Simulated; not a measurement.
A geometry optimisation was started from the structure below. C3H7Si (intended: SMILES [CH]1CC[SiH2]1), every atom displaced at random, sigma 0.10 A.

```xyz
11

C      0.6964     1.0527    -0.0570
C     -0.7380     0.9995     0.2345
C     -0.6501    -0.6552     0.0326
Si     1.0012    -0.9100    -0.5386
H      1.4467     1.8090    -0.0536
H     -1.1920     1.5265    -0.2821
H     -0.8902     1.1474     1.2157
H     -1.0343    -1.1749     1.0726
H     -1.7135    -0.9249    -0.6081
H      1.8067    -1.6453     0.5139
H      1.2670    -1.2248    -1.5298
```
Charge 0, spin multiplicity 2.

Level of theory: PBE0/def2-TZVP, unrestricted as run.

After 8 energy evaluations the energy has fallen by 151.5 kcal/mol and the intended bonds are there. The end point (Cs): minimum.

Final geometry:
```xyz
11

C      0.8295     0.9859    -0.0643
C     -0.6283     0.8731     0.2916
C     -0.8542    -0.6610     0.1152
Si     0.9713    -0.8255    -0.3691
H      1.4010     1.9060    -0.0735
H     -1.2730     1.4746    -0.3641
H     -0.8422     1.2168     1.3132
H     -1.1550    -1.1665     1.0331
H     -1.5785    -0.9076    -0.6616
H      1.8534    -1.6177     0.5390
H      1.2759    -1.2780    -1.7594
```

At the end point <S²> = 0.76. Bonds are judged by distance (1.2 times the sum of covalent radii, 1.32 for bridging hydrogen, 1.5 where pieces are held stiffly; atoms across a flat four-ring of two O, N, S or halogen bridges, and doubly bridged s-block atoms, are not joined).
